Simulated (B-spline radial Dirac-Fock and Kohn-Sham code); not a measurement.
Calculated with a radial B-spline solver, using Dirac-Fock (average of configuration) total-energy differences with a finite nucleus, the Breit interaction including its frequency dependence, and self-energy and vacuum-polarisation corrections. Free neutral atoms.

Question: Order these X-ray lines by photon energy, lowest first.
A. Am Kα2
B. Pu Kβ1
C. Fm Kβ2''
D. No Kβ2'
E. Pu Kβ2''
F. U Kβ1

Answer: A (102019.3 eV), F (111282.0 eV), B (117207.7 eV), E (120389.2 eV), C (140160.2 eV), D (147726.5 eV).
